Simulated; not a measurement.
Input (BLYP/def2-TZVPD):

Input:
```yaml
crystal:
  periodic: [false, false, false]
  atoms:
    - {symbol: Bi, position_ang: [0.02496191, 0.00900550, 0.44328029]}
    - {symbol: Cl, position_ang: [0.93441569, -1.52941726, -1.10755109]}
    - {symbol: Cl, position_ang: [-1.05628854, 1.48544922, -1.05669976]}
basis:
  gaussian:
    orbitals: def2-TZVPD
hamiltonian:
  xc: {name: BLYP}
total_charge: 1
output: {forces: true}
```

Output:

```
Functional definition: BLYP
integrals: 0.07 GiB planned
933 factors; their error is unknown
mean field: 0.48 GiB planned
mean field evaluation 1: about -30871.4449 eV, gradient 5.7e1 eV
mean field evaluation 2: about -30796.1522 eV, gradient 1.6e2 eV
mean field evaluation 4: about -30879.5573 eV, gradient 1.6e1 eV
mean field evaluation 8: about -30880.2946 eV, gradient 1.7e-1 eV
mean field evaluation 16: about -30880.2850 eV, gradient 2.9e-4 eV
mean field -30880.28496703 eV, -1134.8295411295 hartree, gradient 6.2e-5 eV, S^2 0.000000; 0 other end points of the search recorded, 0 dependent functions left out
the calculation of the forces begins
reference -30880.28531363 eV, -1134.8295538666 hartree; 28, 28 occupied and 120, 120 virtual orbitals, 933 factors
Total energy: -30880.28531363 eV, -1134.8295538666 hartree
Atom 0 at     0.024962     0.009005     0.443280 Å, force     0.034807     0.012557     0.618111 eV/Å
Atom 1 at     0.934416    -1.529417    -1.107551 Å, force     0.219859    -0.365607    -0.315116 eV/Å
Atom 2 at    -1.056289     1.485449    -1.056700 Å, force    -0.254666     0.353049    -0.302995 eV/Å
Dipole moment:     0.026136     0.009429     0.464127 e Å
```
